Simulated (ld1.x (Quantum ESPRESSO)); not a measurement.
Logarithmic derivatives: Cu (Z = 29), PAW

- Element: Cu (Z = 29)
- Generator: ld1.x (Quantum ESPRESSO) 7.5
- Type: PAW
- Functional: PBE
- Relativity: scalar-relativistic
- Frozen core: [Ar]
- Valence charge: 11
- Reference configuration: 3d10 4s0 4p0 (charge +1)
- Partial waves: 4s (bound, empty): rcut 1.30, rcutus 1.70 bohr; 4s channel at -0.25 Ry: rcut 1.30, rcutus 1.70 bohr; 4p (bound, empty): rcut 1.60, rcutus 2.10 bohr; 4p channel at 0.7 Ry: rcut 1.60, rcutus 2.10 bohr; 3d (bound): rcut 0.75, rcutus 0.80 bohr; 3d channel at -0.45 Ry: rcut 0.75, rcutus 0.80 bohr
- Local potential: all-electron potential smoothed inside 0.90 bohr (lloc = -2)
- Core correction: a·sin(br)/r model core inside 0.70 bohr
- Augmentation charge: PSQ, inside the norm-conserving radii

The phase is arctan(r·u′/u) with u = r·R(r), unwrapped; energies in Ry, scanned from -3 to 5 Ry. A pole is an energy at which the radial function vanishes at the test radius. The pseudo phase is shifted by a multiple of π to meet the all-electron one at the reference energy, and phase errors are pseudo minus all-electron; the curves can meet again beyond the range given. Levels narrower than the energy grid can be missing from the lists of poles.

Q: For each channel, where are the poles, and over which energies does the pseudopotential scatter like the atom?

A:

```json
{"channel": "s", "radius (bohr)": "2.31", "reference energy (Ry)": "-0.87", "poles, all-electron": "1.52", "poles, pseudo": "1.52", "unbroken range about the reference energy with phases within 0.05 rad": "the whole range", "phase error 1 Ry above the reference energy (rad)": "-0.000"}
{"channel": "p", "radius (bohr)": "2.31", "reference energy (Ry)": "-0.48", "poles, all-electron": "2.75", "poles, pseudo": "1.98, 2.89", "unbroken range about the reference energy with phases within 0.05 rad": "below 2.0", "phase error 1 Ry above the reference energy (rad)": "-0.000"}
{"channel": "d", "radius (bohr)": "2.31", "reference energy (Ry)": "-1.00", "poles, all-electron": "-0.84, 4.89", "poles, pseudo": "-0.84, 4.88", "unbroken range about the reference energy with phases within 0.05 rad": "the whole range", "phase error 1 Ry above the reference energy (rad)": "-0.000"}
```

The ghost test of this file was not conclusive. Its overlap operator is not positive definite in a basis up to 400 Ry (lowest eigenvalue s -0.15), so the file is unfit for use: the generalised eigenproblem breaks down once the basis is large enough, and its test numbers describe a broken file.

Phases in the s channel:

```csv
E (Ry),all-electron,pseudo
-3.00,1.216,1.216
-2.52,1.148,1.147
-2.04,1.030,1.030
-1.56,0.787,0.786
-1.08,0.173,0.173
-0.60,-0.746,-0.746
-0.12,-1.194,-1.194
0.36,-1.382,-1.382
0.84,-1.483,-1.484
1.32,-1.549,-1.549
1.80,-1.598,-1.598
2.28,-1.640,-1.640
2.76,-1.679,-1.678
3.24,-1.720,-1.718
3.72,-1.768,-1.763
4.20,-1.830,-1.820
4.68,-1.922,-1.900
```

The run behind this took 5.8 s of wall time on one thread (processor not recorded).
